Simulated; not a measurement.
Problem. Species: Po. Configuration: [Hg] 6p4 (the NIST ground configuration). All-electron calculation, Dirac Kohn-Sham, PBE, spin-unpolarised, spherical densities, finite nucleus; open shells fill j = l - 1/2 first; Fermi nuclear charge, rms radius 5.5628 fm. Program: a radial shooting solver on a logarithmic mesh with Libxc functionals.

Spin-orbit splittings of the eigenvalues, e(l+1/2) - e(l-1/2), with zeta = 2 splitting/(2l+1) and mean radii in bohr:

| shell | occ. | splitting (eV) | zeta (eV) | <r> j=l-1/2 | <r> j=l+1/2 |
|---|---|---|---|---|---|
| 2p | 6 | 2456 | 1637 | 0.05291 | 0.06208 |
| 3p | 6 | 551.8 | 367.9 | 0.1587 | 0.1754 |
| 3d | 10 | 116.5 | 46.62 | 0.1521 | 0.1571 |
| 4p | 6 | 136.9 | 91.26 | 0.3704 | 0.4052 |
| 4d | 10 | 25.55 | 10.22 | 0.4079 | 0.4189 |
| 4f | 14 | ? | ? | 0.4261 | 0.4321 |
| 5p | 6 | 27.12 | 18.08 | 0.8596 | 0.9471 |
| 5d | 10 | 3.435 | 1.374 | 1.154 | 1.194 |
| 6p | 4 | 2.370 | 1.580 | 2.561 | 2.984 |

Estimate the 4f splitting.

Solution. 5.977 eV (zeta = 1.708 eV).

Cost: the run behind this took 0.19 s of wall time on one thread (processor not recorded).
